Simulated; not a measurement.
Values are calculated unless marked as measured or tabulated.
The iron ion Fe8+, configuration [Ne] 3s2 3p4 4f2 (not the ground configuration).

Code: a radial shooting solver on a logarithmic mesh with Libxc functionals. Model: non-relativistic Kohn-Sham, SCAN, spin-polarised, spherical densities, point nucleus; open shells are filled with parallel spins first; meta-GGA in the generalised Kohn-Sham scheme.

Energy parts (eV):
| part | energy |
|---|---|
| total | -33494.870 |
| kinetic | 33476.616 |
| electron-nucleus | -75933.861 |
| Hartree | 10279.649 |
| exchange-correlation | -1317.274 |

Orbitals (lengths in bohr, moments of r in powers of bohr; <r^-3> diverges for s and p1/2; r(max) is where P^2 peaks):
\begin{tabular}{lrrrrrr}
orbital & occ. & eigenvalue (eV) & r(max) & <r^-3> & <r^2> & <r^4> \\ \hline
1s up & 1 & -7186.123 & 0.03897 & - & 0.004696 & 0.00005637 \\
1s down & 1 & -7184.361 & 0.03897 & - & 0.004694 & 0.00005633 \\
2s up & 1 & -1041.021 & 0.2244 & - & 0.08472 & 0.01245 \\
2s down & 1 & -1040.078 & 0.2246 & - & 0.08456 & 0.01236 \\
2p up & 3 & -929.2240 & 0.1806 & 468.3 & 0.06773 & 0.009246 \\
2p down & 3 & -927.3903 & 0.1809 & 467.4 & 0.06770 & 0.009196 \\
3s up & 1 & -284.0171 & 0.6681 & - & 0.6110 & 0.5599 \\
3s down & 1 & -276.3251 & 0.6687 & - & 0.6165 & 0.5710 \\
3p up & 3 & -248.5432 & 0.6618 & 79.36 & 0.6252 & 0.6103 \\
3p down & 1 & -240.8432 & 0.6615 & 79.22 & 0.6282 & 0.6174 \\
4f up & 2 & -70.6304 & 1.504 & 0.5067 & 3.345 & 17.29 \\
\end{tabular}

The highest occupied level is 4f up at -70.630 eV. The spin density at the nucleus is 0.527 e/bohr^3 (1s -1.500, 2s 0.868, 3s 1.159), a Fermi contact field of 27.6 T. Summed over all electrons, <r^2> = 11.01 bohr^2, which gives a Langevin (diamagnetic) susceptibility term of -8.72 x 10^-6 cm^3/mol. The density falls to 0.001 e/bohr^3 at r = 3.14 bohr. Virial ratio -V/T = 2.00055. The electron density at the nucleus is 1.195e+04 e/bohr^3.

Empty levels of this run are not shown, since the potential may be unsettled where no density lies.

Cost: the calculation behind this took 0.2 s on one thread (processor not recorded).
